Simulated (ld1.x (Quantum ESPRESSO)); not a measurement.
## Which change was made? (At, TM)

- Element: astatine
- Generator: ld1.x (Quantum ESPRESSO) 7.5
- Type: norm-conserving Troullier–Martins (Kleinman–Bylander form)
- Functional: PBE
- Relativity: fully relativistic
- Frozen core: [Xe] 4f14 5d10
- Valence charge: 7
- Reference configuration: 6s2 6p3 (charge +2)
- Partial waves: 6p (bound): rc 1.90 bohr; 6d channel at 0.4 Ry: rc 1.70 bohr; 6s (bound): rc 1.65 bohr
- Local potential: the s channel
- Core correction: none

Open shells are filled in proportion to 2j + 1 (rel_dist='average').

Cutoffs, loose and tight: the cutoffs (Ry, on a coarse ladder) from which the occupation-weighted sum of valence levels, in a spherical-Bessel basis at the reference potential, stays within 10 and 1 mRy of its value at 400 Ry. They do not see the model core or the augmentation charge, which bear on the density cutoff. Test errors are all-electron minus pseudo excitation energies from the reference, over the configurations 6s2 6p5; 6s2 6p4; 6s2 6p2; 6s2 6p1; 6s2 6p4.5; 6s1 6p5; 6s2 6p5.3; variants that change the core or the reference have their own tests.

The base gives: outcome: generated; cutoff, loose: 35 Ry; cutoff, tight: 70 Ry; bound ghosts: d3/2, d5/2; largest test error (meV): +25.

(1) After one change the result is: outcome: generated; cutoff, loose: 30 Ry; cutoff, tight: 55 Ry; bound ghosts: d3/2, d5/2; largest test error (meV): +48. Which change was it?
A. wave 6s (bound): rc 1.65 bohr becomes 6s (bound): rc 2.36 bohr
B. core [Xe] 4f14, valence charge 17; reference 5d10 6s2 6p5; waves now 6s (bound): rc 1.40 bohr; 6p (bound): rc 1.80 bohr; 5d (bound): rc 1.85 bohr; 5f channel at 0.15 Ry: rc 1.65 bohr; local potential all-electron potential smoothed inside 1.10 bohr (lloc = -1)
C. all radii scaled by about 1.26 (s 2.08, p 2.40, d 2.14 bohr)
D. core correction a·sin(br)/r model core inside 1.48 bohr

Answers

(1) A. The others give: core correction a·sin(br)/r model core inside 1.48 bohr → outcome: generated; cutoff, loose: 35 Ry; cutoff, tight: 70 Ry; bound ghosts: d3/2, d5/2; largest test error (meV): -115 | core [Xe] 4f14, valence charge 17; reference 5d10 6s2 6p5; waves now 6s (bound): rc 1.40 bohr; 6p (bound): rc 1.80 bohr; 5d (bound): rc 1.85 bohr; 5f channel at 0.15 Ry: rc 1.65 bohr; local potential all-electron potential smoothed inside 1.10 bohr (lloc = -1) → outcome: generated; cutoff, loose: 80 Ry; cutoff, tight: 180 Ry; bound ghosts: s, p1/2, p3/2; largest test error (meV): -48 | all radii scaled by about 1.26 (s 2.08, p 2.40, d 2.14 bohr) → outcome: generated; cutoff, loose: 30 Ry; cutoff, tight: 50 Ry; bound ghosts: none; largest test error (meV): +29.

Timing: 5 timed runs behind this needed 3.1 to 5.5 s of wall time each (median 3.4 s), on one thread (processor not recorded).
